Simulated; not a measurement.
A geometry optimisation was started from the structure below. Al3Si, start arrangement: centred triangle, atoms in the order Al-Al-Al-Si.

```xyz
4

Al     0.0000     0.0000     0.0000
Al     2.4189     0.0000     0.0000
Al    -1.2095     2.0948     0.0000
Si    -1.2095    -2.0948     0.0000
```
Charge 0, spin multiplicity 2.

Level of theory: PBE-D3(BJ)/def2-TZVP, unrestricted.

After 19 energy evaluations the energy has fallen by 209.5 kJ/mol and the atoms rearrange to a network that is planar, 5 bonds (2 Al with 2 neighbours, 1 Al with 3 neighbours, 1 Si with 3 neighbours). Against the start: Newly counted as bonds: Al2–Si4 (4.19 → 2.40 Å), Al3–Si4 (4.19 → 2.40 Å). The end point (C2v): minimum.

Final geometry:
Bond lengths (Å): Al1–Al2 2.566, Al1–Al3 2.566, Al1–Si4 2.741, Al2–Si4 2.403, Al3–Si4 2.403; angles (°): Al2–Al1–Al3 107.4, Al2–Al1–Si4 53.7, Al3–Al1–Si4 53.7, Al1–Al2–Si4 66.9, Al1–Al3–Si4 66.9, Al1–Si4–Al2 59.4, Al1–Si4–Al3 59.4, Al2–Si4–Al3 118.9.

At the end point <S²> = 0.76. The multiplicity was held at 2; other spin states were not compared, and one may lie lower. Bonds are judged by distance (1.2 times the sum of covalent radii, 1.32 for bridging hydrogen, 1.5 where pieces are held stiffly; atoms across a flat four-ring of two O, N, S or halogen bridges, and doubly bridged s-block atoms, are not joined).

The first relaxation and Hessian took very roughly 11 core-minutes.
